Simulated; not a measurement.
Reaction (isomerisation): `N[Si]1(F)[CH2][GeH2]1` → `N[Si@H]1[GeH2][C@@H]1F`

Program: an electronic-structure code. Geometries: PBE0-D4/def2-TZVP. ΔE: electronic, gas phase. CCSD(T)/CBS is the MP2 limit (def2-TZVPP, def2-QZVPP) plus CCSD(T) − MP2 in def2-TZVPP, frozen cores. Functionals use def2-TZVPP. B3LYP here is the variant with VWN-RPA as its local correlation; programs differ in this. For Ge outer-core shells are correlated without core-valence functions, which leaves a few kJ/mol of doubt a bond. Scalar relativity is left out up to krypton. One conformer a species, not always the lowest.

Question: Is it downhill or uphill in electronic energy at CCSD(T)/CBS, and by how much? (An estimate is asked.)

Answer: Computed: Uphill: ΔE = +267.7 kJ/mol.

Question: What do these levels give: B3LYP-D4, PBE, PBE0, CCSD/def2-TZVPP, CCSD(T)/def2-TZVPP, HF/CBS(def2)? (Best estimate.)

Answer: The calculation gave: B3LYP-D4 255.7, PBE 240.9, PBE0 252.8, CCSD/def2-TZVPP 268.6, CCSD(T)/def2-TZVPP 266.0, HF/CBS(def2) 273.2 kJ/mol.

Largest T1 diagnostic among the species: 0.013.

From PBE to PBE0 (25 % exact exchange), in def2-TZVPP and without D4, ΔE moves by +11.9 kJ/mol.

Wall times of runs on species here (11 atoms): PBE0-D4/def2-TZVPP single point (2 runs), 4.6 to 4.7 s each; CCSD(T)/def2-TZVPP single point (2 runs), 6 to 6.6 min each. They ran on 4 threads of Arm Neoverse V1. The hosts were shared with other jobs. The program was a development build.
